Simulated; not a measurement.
A nudged elastic band was laid between two geometries of CH$_{8}$GaN (11 atoms, charge 0, multiplicity 1).

Level of theory: RKS PBE0-D4/def2-mTZVP.

```yaml
movable_images: 9
climbing_image: yes
spring: 5.0 eV/Å²
optimiser: quadratic models (default)
start_path: through a guess of the saddle point
force_threshold: 0.05 eV/Å
iteration_limit: 25
end_points: relaxed
```

Initial state:

```xyz
11
Properties=species:S:1:pos:R:3
Ga 0.069 -0.027 0.198
H 0.171 -0.766 1.603
C 1.695 0.034 -0.948
H 1.863 -0.937 -1.423
H 1.608 0.768 -1.756
H 2.599 0.266 -0.377
H -1.358 -0.006 -0.506
N 0.057 2.003 0.933
H 0.920 2.228 1.420
H -0.056 2.673 0.178
H -0.710 2.141 1.585
```

Final state:

```xyz
11
Properties=species:S:1:pos:R:3
Ga 0.006 0.968 -0.647
H 0.189 -0.817 2.520
C 1.690 0.002 -0.947
H 1.581 -1.059 -0.706
H 1.992 0.064 -1.996
H 2.502 0.408 -0.339
H -1.406 0.590 -1.220
N 0.047 2.453 0.411
H 0.883 2.828 0.834
H -0.757 3.025 0.616
H 0.132 -0.086 2.383
```

(1) What changes between the two ends?

(2) What energy profile does the band end with?

(3) What is the geometry of the highest image?

(4) What are the harmonic wavenumbers there?

The band took 16 iterations and about 21 core-minutes.

## Answers

(1) Bonds broken: Ga1–H2, N8–H11. Bonds formed: H2–H11. CH8GaN becomes CH6GaN + H2.

(2) The run converged. The highest image is number 5 of 0 to 10, 1.66 eV above the first end and 0.94 eV above the last; the last end lies 0.72 eV above the first. A vibrational analysis at the climbing image gives one clearly imaginary mode, 1309i cm⁻¹: a first-order saddle point. The orbitals stay closed-shell, which can raise the energy where a bond breaks towards radicals; this wasn't checked here.

```json
{"image": "0", "path coordinate (Å)": "0.00", "energy (eV)": "0.00", "Ga1–H2 (Å)": "1.59", "N8–H11 (Å)": "1.02", "H2–H11 (Å)": "3.04"}
{"image": "1", "path coordinate (Å)": "0.62", "energy (eV)": "0.01", "Ga1–H2 (Å)": "1.59", "N8–H11 (Å)": "1.02", "H2–H11 (Å)": "2.90"}
{"image": "2", "path coordinate (Å)": "1.23", "energy (eV)": "0.02", "Ga1–H2 (Å)": "1.59", "N8–H11 (Å)": "1.01", "H2–H11 (Å)": "2.81"}
{"image": "3", "path coordinate (Å)": "1.85", "energy (eV)": "0.07", "Ga1–H2 (Å)": "1.60", "N8–H11 (Å)": "1.01", "H2–H11 (Å)": "2.40"}
{"image": "4", "path coordinate (Å)": "2.47", "energy (eV)": "0.48", "Ga1–H2 (Å)": "1.66", "N8–H11 (Å)": "1.04", "H2–H11 (Å)": "1.69"}
{"image": "5", "path coordinate (Å)": "3.09", "energy (eV)": "1.66", "Ga1–H2 (Å)": "1.92", "N8–H11 (Å)": "1.43", "H2–H11 (Å)": "0.99"}
{"image": "6", "path coordinate (Å)": "3.62", "energy (eV)": "1.11", "Ga1–H2 (Å)": "2.29", "N8–H11 (Å)": "1.98", "H2–H11 (Å)": "0.77"}
{"image": "7", "path coordinate (Å)": "4.15", "energy (eV)": "0.81", "Ga1–H2 (Å)": "2.72", "N8–H11 (Å)": "2.48", "H2–H11 (Å)": "0.75"}
{"image": "8", "path coordinate (Å)": "4.68", "energy (eV)": "0.74", "Ga1–H2 (Å)": "3.14", "N8–H11 (Å)": "2.88", "H2–H11 (Å)": "0.75"}
{"image": "9", "path coordinate (Å)": "5.22", "energy (eV)": "0.73", "Ga1–H2 (Å)": "3.49", "N8–H11 (Å)": "3.12", "H2–H11 (Å)": "0.75"}
{"image": "10", "path coordinate (Å)": "5.75", "energy (eV)": "0.72", "Ga1–H2 (Å)": "3.64", "N8–H11 (Å)": "3.22", "H2–H11 (Å)": "0.75"}
```

(3) 
```xyz
11
Properties=species:S:1:pos:R:3
Ga 0.009 0.449 -0.188
H 0.018 -0.069 1.663
C 1.754 -0.063 -0.931
H 1.784 -1.121 -1.199
H 1.959 0.513 -1.838
H 2.560 0.131 -0.222
H -1.434 0.089 -0.680
N 0.048 2.122 0.868
H 0.895 2.676 0.895
H -0.762 2.728 0.895
H 0.027 0.921 1.645
```

(4) 1309i, 79, 144, 239, 419, 529, 533, 583, 605, 631, 719, 764, 790, 794, 1271, 1415, 1482, 1487, 1552, 1696, 1833, 1985, 3051, 3126, 3142, 3553, 3664 cm⁻¹.

The run took 11 min on 2 threads of Intel(R) Xeon(R) Platinum 8259CL CPU @ 2.50GHz (Skylake/Cascade Lake) (shared host), peak memory 0.25 GiB.
